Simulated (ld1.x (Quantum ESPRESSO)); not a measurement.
Scattering properties, TM potential for Th

thorium (Th), norm-conserving Troullier–Martins (Kleinman–Bylander form), made with ld1.x (Quantum ESPRESSO) 7.5 (PBE, scalar-relativistic). Core [Xe] 4f14 5d10, reference 5f0 6s2 6p6 6d2 7s1 7p1. Waves: 6s (bound): rc 2.40 bohr; 6p (bound): rc 2.10 bohr; 6d (bound): rc 3.00 bohr; 5f (bound, empty): rc 1.75 bohr. Local part: all-electron potential smoothed inside 2.55 bohr (lloc = -1). Core correction: none.

Occupied shells without a wave of their own: 7p, 7s. They enter only through the test configuration that unscreens the potential.

The phase is arctan(r·u′/u) with u = r·R(r), unwrapped; energies in Ry, scanned from -5 to 5 Ry. A pole is an energy at which the radial function vanishes at the test radius. The pseudo phase is shifted by a multiple of π to meet the all-electron one at the reference energy, and phase errors are pseudo minus all-electron; the curves can meet again beyond the range given. Levels narrower than the energy grid can be missing from the lists of poles.

| channel | radius (bohr) | reference energy (Ry) | poles, all-electron | poles, pseudo | unbroken range about the reference energy with phases within 0.05 rad | phase error 1 Ry above the reference energy (rad) |
| --- | --- | --- | --- | --- | --- | --- |
| s | 3.26 | -3.47 | -3.43, 1.80 | -3.43, 1.60, 4.18 | below 2.2 | +0.000 |
| p | 3.26 | -1.81 | -1.64, 3.33 | -1.64, 3.25 | the whole range | +0.000 |
| d | 3.26 | -0.30 | 0.48 | 0.46, 4.54 | below 1.7 | -0.005 |
| f | 3.26 | -0.37 | -0.28, 3.25 | -0.28, 3.53 | below 1.0 | +0.015 |

Phases in the p channel:

```
E (Ry)  all-electron  pseudo
 -5.00         1.419   1.419
 -4.74         1.413   1.413
 -4.48         1.407   1.407
 -4.22         1.400   1.400
 -3.96         1.392   1.392
 -3.70         1.382   1.382
 -3.44         1.370   1.370
 -3.18         1.355   1.355
 -2.92         1.335   1.335
 -2.66         1.303   1.303
 -2.40         1.244   1.244
 -2.14         1.065   1.065
 -1.88        -0.909  -0.909
 -1.62        -1.589  -1.589
 -1.36        -1.697  -1.697
 -1.10        -1.754  -1.754
 -0.84        -1.801  -1.800
 -0.58        -1.849  -1.849
 -0.32        -1.910  -1.910
 -0.06        -1.996  -1.996
  0.20        -2.135  -2.136
  0.46        -2.400  -2.403
  0.72        -2.952  -2.962
  0.98        -3.698  -3.710
  1.24        -4.144  -4.152
  1.50        -4.358  -4.364
  1.76        -4.474  -4.479
  2.02        -4.547  -4.552
  2.28        -4.598  -4.602
  2.54        -4.635  -4.640
  2.80        -4.665  -4.670
  3.06        -4.690  -4.696
  3.32        -4.712  -4.718
  3.58        -4.731  -4.739
  3.84        -4.750  -4.760
  4.10        -4.769  -4.782
  4.36        -4.788  -4.805
  4.62        -4.809  -4.833
  4.88        -4.833  -4.867
```

The run behind this took 2 s of wall time on one thread (processor not recorded).
